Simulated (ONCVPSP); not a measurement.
**copper (Cu): ONCV pseudisation with PBE, scalar-relativistic reference atom.**

```
Element                 : copper
Generator               : ONCVPSP 4.0.1
Type                    : optimised norm-conserving Vanderbilt (ONCV)
Functional              : PBE
Relativity              : scalar-relativistic
Frozen core             : [Ne]
Valence charge          : 19
Reference configuration : 3s2 3p6 3d10 4s1
Partial waves           : 3s+4s: rc 0.95 bohr, ncon 4, nbas 8, qcut 15.5 1/bohr, 2 projectors; 3p: rc 0.80 bohr, ncon 4, nbas 7, qcut 9.8 1/bohr, 1 projector; 3d: rc 1.05 bohr, ncon 4, nbas 9, qcut 17.9 1/bohr, 3 projectors, debl 2.1 Ha; f scattering state at 0.23 Ha: rc 0.90 bohr, ncon 5, nbas 9, qcut 13.9 1/bohr, 2 projectors, debl 1.2 Ha
Local potential         : polynomial inside 0.60 bohr (lpopt 3, dvloc0 2 Ha)
Core correction         : Teter function, fcfact 5.25, rcfact 1.25
```

All-electron outer shells of the reference configuration (PBE, scalar-relativistic, ld1.x):

```tsv
shell	level (eV)	outermost node (bohr)	outermost maximum (bohr)
2p	-916.98	–	0.16
3s	-114.70	0.29	0.61
3p	-72.14	0.26	0.62
3d	-5.04	–	0.60
4s	-4.61	0.89	2.27
```

(1) Estimate the cutoffs (Ha) at which the residual kinetic energy of the hardest occupied pseudo-wave falls to 1 and 0.1 mHa per electron.

(2) What does a ghost test show?

## Answers

(1) 110 Ha and 200 Ha.

(2) No bound ghost flagged; no localised positive-energy state flagged.

Its largest configuration-test error is +15 meV (3s2 3p6 3d9 4s1 4p1). 1 of 4 tests not solved or not reliable.

Cost: the ONCVPSP run behind this needed 5.6 s (wall time) on one thread (processor not recorded).
